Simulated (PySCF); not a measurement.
One ligand changed at a time: L-Ag-X. Gas-phase values, no solvent. One relaxed conformer stands for each flexible species; it need not be the lowest. Multiplicities are imposed; where one is given, others were not computed.

Computed with TPSSh-D3(BJ)/def2-TZVP // r2SCAN-D4/def2-SVP run with PySCF 2.14.0. 

A: L = NH3, X = Cl ([Ag(NH3)(Cl)])
B: L = C2H4, X = CH3 ([Ag(C2H4)(CH3)])
C: L = CO, X = OH
D: L = CNH, X = OH ([Ag(CNH)(OH)])
E: L = NH3, X = OH ([Ag(NH3)(OH)])
F: L = CO, X = H ([Ag(CO)(H)])

A design calls for the highest HOMO–LUMO gap in this set. Which member fits?

A (4.58 eV); next is E (3.97 eV).
